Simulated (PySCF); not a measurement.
A series of related molecules.

All values: PBE0/pcSseg-1 (PySCF) at GFN2-xTB geometries, gas phase, one conformer each.

Question: Rank by the highest IAO charge on any atom, lowest value first.
A. `NC(=O)[Si@@H]1C[C@H](C[SiH3])[SiH2]1`
B. `[SiH3]C[C@@H]1C[Si@H](CCl)[SiH2]1`
C. `CO[Si@@H]1C[C@@H](C[SiH3])[SiH2]1`
D. `N[Si@@H]1C[C@@H](C[SiH3])[SiH2]1`

Answer: A (+0.590 e), B (+0.612 e), D (+0.752 e), C (+0.862 e).

Question: Rank by the lowest IAO charge on any atom, lowest value first.
A. `FC(F)[Si@@H]1C[C@H](C[SiH3])[SiH2]1`
B. `C[Si@@H]1C[C@H](C[SiH3])[SiH2]1`
C. `CO[Si@@H]1C[C@@H](C[SiH3])[SiH2]1`
D. `N[Si@@H]1C[C@@H](C[SiH3])[SiH2]1`

Answer: D (-0.822 e), B (-0.703 e), C (-0.619 e), A (-0.537 e).

Question: Rank by dipole moment, lowest first.
A. `[SiH3:1][CH2:2][C@@H:3]1[CH2:4][Si@@H:5]([SH:6])[SiH2:7]1` with Si1–C2–C3–C4 -62°, C4–Si5–S6–H 47°, C2–C3–C4–Si5 -136°, C3–C4–Si5–S6 -107°, C4–Si5–Si7–C3 -7°, C2–C3–Si7–Si5 132°
B. `[O:1]=[CH:2][Si@@H:3]1[CH2:4][C@@H:5]([CH2:6][SiH3:7])[SiH2:8]1` with O1–C2–Si3–C4 -152°, C4–C5–C6–Si7 -61°, C2–Si3–C4–C5 -96°, Si3–C4–C5–C6 -143°, C4–C5–Si8–Si3 14°, C2–Si3–Si8–C5 97°
C. `[SiH3:1][CH2:2][C@H:3]1[CH2:4][SiH2:5][SiH2:6]1` with Si1–C2–C3–C4 174°, C2–C3–C4–Si5 143°, C3–C4–Si5–Si6 -14°, C4–Si5–Si6–C3 11°, C2–C3–Si6–Si5 -137°
D. `[CH3:1][C:2]#[C:3][Si@@H:4]1[CH2:5][C@@H:6]([CH2:7][SiH3:8])[SiH2:9]1` with C5–C6–C7–Si8 -173°, C3–Si4–C5–C6 -103°, Si4–C5–C6–C7 -142°, C5–C6–Si9–Si4 13°, C3–Si4–Si9–C6 99°
E. `[CH3:1][Si@@H:2]1[CH2:3][C@H:4]([CH2:5][SiH3:6])[SiH2:7]1` with C3–C4–C5–Si6 174°, C1–Si2–C3–C4 -134°, Si2–C3–C4–C5 145°, C3–C4–Si7–Si2 -14°, C1–Si2–Si7–C4 123°
F. `[NH2:1][C:2](=[O:3])[Si@@H:4]1[CH2:5][C@H:6]([CH2:7][SiH3:8])[SiH2:9]1` with H–N1–C2–O3 176° and 3°, N1–C2–Si4–C5 24°, C5–C6–C7–Si8 59°, C2–Si4–C5–C6 -137°, Si4–C5–C6–C7 147°, C5–C6–Si9–Si4 -16°, C2–Si4–Si9–C6 126°

Answer: C (0.64 D), E (1.26 D), D (1.56 D), A (1.75 D), B (2.66 D), F (3.38 D).

All values together:

```
                               SMILES                        change     formula  μ (D)  HOMO (eV)  LUMO (eV)  lowest IAO charge (e)  highest IAO charge (e)  lowest Hirshfeld charge (e)  highest Hirshfeld charge (e)
          [SiH3]C[C@H]1C[SiH2][SiH2]1                        parent    C3H12Si3   0.64      -7.65      -0.06             -0.526 (C)             +0.595 (Si)                   -0.161 (C)                   +0.310 (Si)
  FC(F)[Si@@H]1C[C@H](C[SiH3])[SiH2]1      H on Si replaced by CHF2  C4H12F2Si3   1.87      -7.43      -0.54             -0.537 (C)             +0.591 (Si)                   -0.165 (C)                   +0.311 (Si)
     N[Si@@H]1C[C@@H](C[SiH3])[SiH2]1       H on Si replaced by NH2   C3H13NSi3   1.24      -6.96      -0.33             -0.822 (N)             +0.752 (Si)                   -0.319 (N)                   +0.309 (Si)
      C[Si@@H]1C[C@H](C[SiH3])[SiH2]1       H on Si replaced by CH3    C4H14Si3   1.26      -7.41       0.01             -0.703 (C)             +0.616 (Si)                   -0.212 (C)                   +0.309 (Si)
    CO[Si@@H]1C[C@@H](C[SiH3])[SiH2]1      H on Si replaced by OCH3   C4H14OSi3   0.94      -7.22      -0.52             -0.619 (O)             +0.862 (Si)                   -0.227 (O)                   +0.334 (Si)
  CC#C[Si@@H]1C[C@@H](C[SiH3])[SiH2]1  H on Si replaced by propynyl    C6H14Si3   1.56      -7.16      -0.22             -0.528 (C)             +0.621 (Si)                   -0.190 (C)                   +0.310 (Si)
     [SiH3]C[C@@H]1C[Si@@H](S)[SiH2]1        H on Si replaced by SH   C3H12SSi3   1.75      -6.97      -0.68             -0.542 (C)             +0.592 (Si)                   -0.166 (C)                   +0.311 (Si)
CC(=O)[Si@@H]1C[C@@H](C[SiH3])[SiH2]1     H on Si replaced by COCH3   C5H14OSi3   2.52      -6.67      -1.27             -0.533 (C)             +0.591 (Si)                   -0.225 (O)                   +0.310 (Si)
    [SiH3]C[C@@H]1C[Si@H](CCl)[SiH2]1     H on Si replaced by CH2Cl  C4H13ClSi3   1.65      -7.32      -0.41             -0.538 (C)             +0.612 (Si)                   -0.166 (C)                   +0.309 (Si)
 NC(=O)[Si@@H]1C[C@H](C[SiH3])[SiH2]1     H on Si replaced by CONH2  C4H13NOSi3   3.38      -6.78      -0.62             -0.534 (C)             +0.590 (Si)                   -0.292 (O)                   +0.310 (Si)
   O=C[Si@@H]1C[C@@H](C[SiH3])[SiH2]1       H on Si replaced by CHO   C4H12OSi3   2.66      -6.81      -1.64             -0.531 (C)             +0.591 (Si)                   -0.212 (O)                   +0.311 (Si)
     FC[Si@@H]1C[C@H](C[SiH3])[SiH2]1      H on Si replaced by CH2F   C4H13FSi3   1.46      -7.28      -0.28             -0.537 (C)             +0.596 (Si)                   -0.165 (C)                   +0.309 (Si)
```

Conformers: `[SiH3:1][CH2:2][C@H:3]1[CH2:4][SiH2:5][SiH2:6]1` with Si1–C2–C3–C4 174°, C2–C3–C4–Si5 143°, C3–C4–Si5–Si6 -14°, C4–Si5–Si6–C3 11°, C2–C3–Si6–Si5 -137°; `[F:1][CH:2]([F:3])[Si@@H:4]1[CH2:5][C@H:6]([CH2:7][SiH3:8])[SiH2:9]1` with F1–C2–Si4–C5 -179°, C5–C6–C7–Si8 61°, C2–Si4–C5–C6 -131°, Si4–C5–C6–C7 145°, C5–C6–Si9–Si4 -15°, C2–Si4–Si9–C6 120°; `[NH2:1][Si@@H:2]1[CH2:3][C@@H:4]([CH2:5][SiH3:6])[SiH2:7]1` with H–N1–Si2–C3 58° and -81°, C3–C4–C5–Si6 -61°, N1–Si2–C3–C4 -99°, Si2–C3–C4–C5 -141°, C3–C4–Si7–Si2 12°, N1–Si2–Si7–C4 108°; `[CH3:1][Si@@H:2]1[CH2:3][C@H:4]([CH2:5][SiH3:6])[SiH2:7]1` with C3–C4–C5–Si6 174°, C1–Si2–C3–C4 -134°, Si2–C3–C4–C5 145°, C3–C4–Si7–Si2 -14°, C1–Si2–Si7–C4 123°; `[CH3:1][O:2][Si@@H:3]1[CH2:4][C@@H:5]([CH2:6][SiH3:7])[SiH2:8]1` with C1–O2–Si3–C4 54°, C4–C5–C6–Si7 -174°, O2–Si3–C4–C5 -104°, Si3–C4–C5–C6 -141°, C4–C5–Si8–Si3 12°, O2–Si3–Si8–C5 104°; `[CH3:1][C:2]#[C:3][Si@@H:4]1[CH2:5][C@@H:6]([CH2:7][SiH3:8])[SiH2:9]1` with C5–C6–C7–Si8 -173°, C3–Si4–C5–C6 -103°, Si4–C5–C6–C7 -142°, C5–C6–Si9–Si4 13°, C3–Si4–Si9–C6 99°; `[SiH3:1][CH2:2][C@@H:3]1[CH2:4][Si@@H:5]([SH:6])[SiH2:7]1` with Si1–C2–C3–C4 -62°, C4–Si5–S6–H 47°, C2–C3–C4–Si5 -136°, C3–C4–Si5–S6 -107°, C4–Si5–Si7–C3 -7°, C2–C3–Si7–Si5 132°; `[CH3:1][C:2](=[O:3])[Si@@H:4]1[CH2:5][C@@H:6]([CH2:7][SiH3:8])[SiH2:9]1` with C1–C2–Si4–C5 30°, C5–C6–C7–Si8 -64°, C2–Si4–C5–C6 -103°, Si4–C5–C6–C7 -137°, C5–C6–Si9–Si4 10°, C2–Si4–Si9–C6 104°; `[SiH3:1][CH2:2][C@@H:3]1[CH2:4][Si@H:5]([CH2:6][Cl:7])[SiH2:8]1` with Si1–C2–C3–C4 -61°, C4–Si5–C6–Cl7 -174°, C2–C3–C4–Si5 -145°, C3–C4–Si5–C6 134°, C4–Si5–Si8–C3 -12°, C2–C3–Si8–Si5 139°; `[NH2:1][C:2](=[O:3])[Si@@H:4]1[CH2:5][C@H:6]([CH2:7][SiH3:8])[SiH2:9]1` with H–N1–C2–O3 176° and 3°, N1–C2–Si4–C5 24°, C5–C6–C7–Si8 59°, C2–Si4–C5–C6 -137°, Si4–C5–C6–C7 147°, C5–C6–Si9–Si4 -16°, C2–Si4–Si9–C6 126°; `[O:1]=[CH:2][Si@@H:3]1[CH2:4][C@@H:5]([CH2:6][SiH3:7])[SiH2:8]1` with O1–C2–Si3–C4 -152°, C4–C5–C6–Si7 -61°, C2–Si3–C4–C5 -96°, Si3–C4–C5–C6 -143°, C4–C5–Si8–Si3 14°, C2–Si3–Si8–C5 97°; `[F:1][CH2:2][Si@@H:3]1[CH2:4][C@H:5]([CH2:6][SiH3:7])[SiH2:8]1` with F1–C2–Si3–C4 176°, C4–C5–C6–Si7 61°, C2–Si3–C4–C5 -135°, Si3–C4–C5–C6 145°, C4–C5–Si8–Si3 -15°, C2–Si3–Si8–C5 121°.

Q: Give the shifts from the parent, `[SiH3]C[C@H]1C[SiH2][SiH2]1`.

A: 
```tsv
SMILES	change in μ (D)	change in HOMO (eV)	change in LUMO (eV)
FC(F)[Si@@H]1C[C@H](C[SiH3])[SiH2]1	+1.23	+0.22	-0.48
N[Si@@H]1C[C@@H](C[SiH3])[SiH2]1	+0.60	+0.69	-0.27
C[Si@@H]1C[C@H](C[SiH3])[SiH2]1	+0.62	+0.24	+0.07
CO[Si@@H]1C[C@@H](C[SiH3])[SiH2]1	+0.30	+0.43	-0.46
CC#C[Si@@H]1C[C@@H](C[SiH3])[SiH2]1	+0.92	+0.49	-0.16
[SiH3]C[C@@H]1C[Si@@H](S)[SiH2]1	+1.11	+0.68	-0.62
CC(=O)[Si@@H]1C[C@@H](C[SiH3])[SiH2]1	+1.88	+0.98	-1.21
[SiH3]C[C@@H]1C[Si@H](CCl)[SiH2]1	+1.01	+0.33	-0.35
NC(=O)[Si@@H]1C[C@H](C[SiH3])[SiH2]1	+2.74	+0.87	-0.56
O=C[Si@@H]1C[C@@H](C[SiH3])[SiH2]1	+2.02	+0.84	-1.58
FC[Si@@H]1C[C@H](C[SiH3])[SiH2]1	+0.82	+0.37	-0.22
```

Timing: 12 timed runs behind this (PBE0/pcSseg-1 NMR shielding; inputs of 18 to 23 atoms) took 26 s to 3.3 min of wall time each (median 77 s), on one thread of various Arm Neoverse and Intel Xeon processors. The hosts were shared with other jobs, which can slow a run.
